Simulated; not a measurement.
Reactions of C2H9ClSSi2 (`C[SiH](C)S[SiH2]Cl`).

Calculated with an electronic-structure code (gas phase, PBE0-D4/def2-TZVP geometries, no zero-point term in ΔE). CBS: MP2 limit from def2 TZ/QZ plus the TZ coupled-cluster correction, frozen cores. This one scheme is used for every species. Functionals use def2-TZVPP. B3LYP here is the variant with VWN-RPA as its local correlation; programs differ in this. For Br, Ga outer-core shells are correlated without core-valence functions, which leaves a few kJ/mol of doubt a bond. Scalar relativity is left out up to krypton. One conformer a species, not always the lowest.

```json
{"reaction": "`C[SiH](C)S[SiH2]Cl` + `[SiH3][O][ZnH]` → `C[SiH2][O][ZnH]` + `C[SiH2]S[SiH2]Cl`", "MP2/CBS(def2) (kcal/mol)": "1.8", "B3LYP-D4 (kcal/mol)": "2.1", "CCSD(T)/CBS(def2) (kcal/mol)": "1.4"}
{"reaction": "`C[SiH](C)S[SiH2]Cl` + HBr → `C[SiH](C)Br` + `S[SiH2]Cl`", "MP2/CBS(def2) (kcal/mol)": "-7.2", "B3LYP-D4 (kcal/mol)": "-6.5", "CCSD(T)/CBS(def2) (kcal/mol)": "-7.5"}
{"reaction": "`C[SiH](C)S[SiH2]Cl` + H₂ → `C[SiH2]S[SiH2]Cl` + CH₄", "MP2/CBS(def2) (kcal/mol)": "-1.8", "B3LYP-D4 (kcal/mol)": "-3.4", "CCSD(T)/CBS(def2) (kcal/mol)": "-3.3"}
{"reaction": "`C[SiH](C)S[SiH2]Cl` + CH₃OH → `CO[SiH](C)C` + `S[SiH2]Cl`", "MP2/CBS(def2) (kcal/mol)": "-3.8", "B3LYP-D4 (kcal/mol)": "-5.9", "CCSD(T)/CBS(def2) (kcal/mol)": "-5.3"}
{"reaction": "`C[SiH](C)S[SiH2]Cl` + `[NH2][GaH2]` → `C[SiH](C)[NH][GaH2]` + `S[SiH2]Cl`", "MP2/CBS(def2) (kcal/mol)": "4.8", "B3LYP-D4 (kcal/mol)": "3.5", "CCSD(T)/CBS(def2) (kcal/mol)": "3.4"}
```

Largest T1 diagnostic: 0.016, for `[SiH3][O][ZnH]`.

Wall times of runs on species here (2 to 15 atoms): PBE0-D4/def2-TZVPP single point (13 runs), 0.05 to 12 s each on 2 to 4 threads, plus one NVIDIA H100 GPU for 2 of the runs; PBE0-D4/def2-TZVP vibrational analysis (11 runs), 0.15 s to 4.5 min each on 2 to 4 threads, plus one NVIDIA H100 GPU for 2 of the runs. They ran on various AMD EPYC and Intel Xeon processors (where recorded). Some hosts and some GPUs were shared with other jobs. The program was a development build.
